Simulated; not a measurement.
S V, configuration [He] 2s1 2p6 3s2 3d1 (not the ground configuration). All-electron calculation, scalar-relativistic Kohn-Sham, PW91, spin-polarised, spherical densities, finite nucleus; open shells are filled with parallel spins first; Fermi nuclear charge, rms radius 3.2611 fm. Program: a radial shooting solver on a logarithmic mesh with Libxc functionals.

Local quantities along the radius. ELF = 1/(1 + alpha^2) is the electron localisation function; alpha = (tau - tau_W)/tau_unif compares the Pauli kinetic energy density with that of the uniform gas (summed over spins). tau is taken from the large components.

```
   r/bohr * ELF (the largest magnitude, 1, reaches the edge; | marks zero)
 0.003129 |                                                      *
 0.003528 |                                                      *
 0.003977 |                                                      *
 0.004485 |                                                      *
 0.005016 |                                                      *
 0.005656 |                                                      *
 0.006377 |                                                      *
  0.00719 |                                                      *
 0.008106 |                                                      *
  0.00914 |                                                      *
  0.01031 |                                                      *
  0.01153 |                                                      *
    0.013 |                                                      *
  0.01465 |                                                      *
  0.01652 |                                                      *
  0.01863 |                                                      *
    0.021 |                                                      *
  0.02368 |                                                      *
  0.02649 |                                                      *
  0.02986 |                                                      *
  0.03367 |                                                      *
  0.03796 |                                                      *
   0.0428 |                                                      *
  0.04826 |                                                      *
  0.05441 |                                                     *
  0.06086 |                                                     *
  0.06862 |                                                    *
  0.07737 |                                                   *
  0.08724 |                                                *
  0.09836 |                                          *
   0.1109 |                                 *
    0.125 |                       *
   0.1399 |                 *
   0.1577 |             *
   0.1778 |             *
   0.2005 |                 *
    0.226 |                       *
   0.2548 |                              *
   0.2873 |                                    *
   0.3214 |                                        *
   0.3624 |                                           *
   0.4086 |                                           *
   0.4606 |                                          *
   0.5194 |                                       *
   0.5856 |                              *
   0.6603 |                  *
   0.7385 |         *
   0.8327 |    *
   0.9388 |     *
    1.059 |          *
    1.193 |                     *
    1.346 |                              *
    1.517 |                                *
    1.697 |                             *
    1.913 |                     *
    2.157 |            *
    2.432 |     *
    2.743 | *
    3.092 |*
    3.486 *
      3.9 *
    4.397 *
    4.957 *
    5.589 *
```

On this mesh the ELF has minima near r = 0.16, 0.83 bohr, which separate the shells, and maxima near 0.41 (0.80), 1.5 (0.60).

Run time: the run behind this took 0.15 s of wall time on one thread of Arm Neoverse V2. The host was shared with other jobs, which can slow a run.
